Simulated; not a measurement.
All-electron atom: Sg10+ in [Hg] 5f(5/2: 5, 7/2: 7) 6p(1/2: 2, 3/2: 2) (not the ground configuration).

Method: Dirac Kohn-Sham, BLYP, spin-unpolarised, spherical densities, finite nucleus; Fermi nuclear charge, rms radius 5.97 fm (estimated from 0.836 A^(1/3) + 0.57 fm); computed with a radial shooting solver on a logarithmic mesh with Libxc functionals.

Energy parts (Ry):
total: -81440.0610
kinetic: 109873.3457
electron-nucleus: -218522.8011
Hartree: 28458.3048
exchange-correlation: -1248.9104

Orbitals (lengths in bohr, moments of r in powers of bohr; r(90%) holds 90 % of the orbital's charge):
orbital,occ.,eigenvalue (Ry),r(90%),<1/r>
1s1/2,2,-12148.49,0.0205,162.6
2s1/2,2,-2413.322,0.0718,42.72
2p1/2,2,-2345.005,0.0611,42.99
2p3/2,4,-1759.044,0.0775,26.92
3s1/2,2,-644.5274,0.175,15.19
3p1/2,2,-611.8197,0.167,15.16
3p3/2,4,-471.9428,0.197,10.88
3d3/2,4,-420.6305,0.175,10.79
3d5/2,6,-395.1294,0.183,10.07
4s1/2,2,-186.1766,0.362,6.497
4p1/2,2,-170.5242,0.361,6.405
4p3/2,4,-131.5596,0.418,4.945
4d3/2,4,-107.0389,0.416,4.776
4d5/2,6,-100.3957,0.432,4.523
4f5/2,6,-68.11596,0.418,4.300
4f7/2,8,-66.20854,0.425,4.205
5s1/2,2,-53.84264,0.712,2.986
5p1/2,2,-47.08666,0.733,2.880
5p3/2,4,-36.38480,0.849,2.316
5d3/2,4,-26.48525,0.925,2.110
5d5/2,6,-24.90987,0.962,2.008
6s1/2,2,-17.35145,1.45,1.338
6p1/2,2,-14.97812,1.55,1.243
5f5/2,5,-13.46389,1.20,1.624
5f7/2,7,-13.15809,1.23,1.587
6p3/2,2,-12.62153,1.78,1.032

The highest occupied level is 6p3/2 at -171.72 eV. The density falls to 0.001 e/bohr^3 at r = 2.48 bohr.

Time and hardware: the calculation behind this took 0.25 s of wall time on one thread (processor not recorded).
